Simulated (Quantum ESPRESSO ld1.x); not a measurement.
The numbers below are computed, except where a source is named.
Fm65+, configuration [Ar] 3d10 4s2 4p5 (the NIST ground configuration). Code: ld1.x of Quantum ESPRESSO 7.5. Model: Dirac Kohn-Sham, PBEsol, spin-unpolarised, spherical densities, point nucleus; open shells are shared between the two j in proportion to 2j + 1.

Normalised radial functions P(r) = r R(r) (large component), r in bohr:

| r | 3s1/2 | 3p1/2 | 3d3/2 |
|---|---|---|---|
| 0.000638 | 0.5700 | 0.1174 | 0.0002 |
| 0.0007136 | 0.6092 | 0.1282 | 0.0002 |
| 0.0008046 | 0.6533 | 0.1409 | 0.0003 |
| 0.0009072 | 0.6994 | 0.1552 | 0.0004 |
| 0.001023 | 0.7475 | 0.1711 | 0.0005 |
| 0.001153 | 0.7972 | 0.1889 | 0.0006 |
| 0.00129 | 0.8447 | 0.2075 | 0.0008 |
| 0.001454 | 0.8964 | 0.2298 | 0.0010 |
| 0.00164 | 0.9483 | 0.2549 | 0.0013 |
| 0.001849 | 0.9996 | 0.2831 | 0.0017 |
| 0.002085 | 1.0493 | 0.3149 | 0.0023 |
| 0.002332 | 1.0933 | 0.3483 | 0.0029 |
| 0.002629 | 1.1363 | 0.3885 | 0.0038 |
| 0.002964 | 1.1733 | 0.4339 | 0.0049 |
| 0.003342 | 1.2024 | 0.4850 | 0.0064 |
| 0.003738 | 1.2202 | 0.5386 | 0.0083 |
| 0.004215 | 1.2267 | 0.6027 | 0.0108 |
| 0.004752 | 1.2171 | 0.6745 | 0.0142 |
| 0.005358 | 1.1882 | 0.7545 | 0.0188 |
| 0.006041 | 1.1364 | 0.8430 | 0.0247 |
| 0.006757 | 1.0642 | 0.9334 | 0.0320 |
| 0.007619 | 0.9580 | 1.0384 | 0.0422 |
| 0.00859 | 0.8190 | 1.1510 | 0.0557 |
| 0.009685 | 0.6448 | 1.2698 | 0.0734 |
| 0.01092 | 0.4344 | 1.3922 | 0.0965 |
| 0.01221 | 0.2060 | 1.5065 | 0.1244 |
| 0.01377 | -0.0700 | 1.6243 | 0.1628 |
| 0.01553 | -0.3722 | 1.7305 | 0.2122 |
| 0.01751 | -0.6904 | 1.8165 | 0.2753 |
| 0.01974 | -1.0100 | 1.8717 | 0.3551 |
| 0.02208 | -1.2926 | 1.8843 | 0.4476 |
| 0.02489 | -1.5561 | 1.8434 | 0.5692 |
| 0.02807 | -1.7523 | 1.7323 | 0.7172 |
| 0.03165 | -1.8520 | 1.5377 | 0.8942 |
| 0.03568 | -1.8269 | 1.2494 | 1.1015 |
| 0.03991 | -1.6703 | 0.8913 | 1.3215 |
| 0.045 | -1.3468 | 0.4148 | 1.5823 |
| 0.05073 | -0.8629 | -0.1445 | 1.8615 |
| 0.0572 | -0.2383 | -0.7613 | 2.1471 |
| 0.06449 | 0.4860 | -1.3970 | 2.4222 |
| 0.07214 | 1.1975 | -1.9641 | 2.6508 |
| 0.08134 | 1.9252 | -2.4913 | 2.8425 |
| 0.09171 | 2.5368 | -2.8821 | 2.9555 |
| 0.1034 | 2.9585 | -3.0930 | 2.9686 |
| 0.1166 | 3.1401 | -3.1002 | 2.8689 |
| 0.1304 | 3.0800 | -2.9263 | 2.6731 |
| 0.147 | 2.7945 | -2.5769 | 2.3659 |
| 0.1658 | 2.3414 | -2.1145 | 1.9848 |
| 0.1869 | 1.8061 | -1.6086 | 1.5682 |
| 0.2091 | 1.3094 | -1.1576 | 1.1848 |
| 0.2357 | 0.8465 | -0.7462 | 0.8160 |
| 0.2658 | 0.4934 | -0.4357 | 0.5165 |
| 0.2996 | 0.2564 | -0.2279 | 0.2972 |
| 0.3378 | 0.1173 | -0.1054 | 0.1536 |
| 0.3779 | 0.0497 | -0.0453 | 0.0744 |
| 0.4261 | 0.0170 | -0.0158 | 0.0300 |
| 0.4804 | 0.0049 | -0.0046 | 0.0104 |
| 0.5416 | 0.0011 | -0.0011 | 0.0030 |
| 0.6107 | 0.0002 | -0.0002 | 0.0007 |
| 0.6831 | 0.0000 | 0.0000 | 0.0002 |
| 0.7701 | 0.0000 | 0.0000 | 0.0000 |
| 0.8683 | 0.0000 | 0.0000 | 0.0000 |

3s1/2: eigenvalue -11002.1 eV, 2 radial nodes at r = 0.0134, 0.0596 bohr, <r> = 0.127 bohr, 90 % of the charge inside 0.188 bohr. 3p1/2: eigenvalue -10603.6 eV, 1 radial node at r = 0.0493 bohr, <r> = 0.119 bohr, 90 % of the charge inside 0.180 bohr. 3d3/2: eigenvalue -8593.1 eV, 0 radial nodes, <r> = 0.118 bohr, 90 % of the charge inside 0.183 bohr.

The run behind this took 0.6 s of wall time on one thread (processor not recorded).
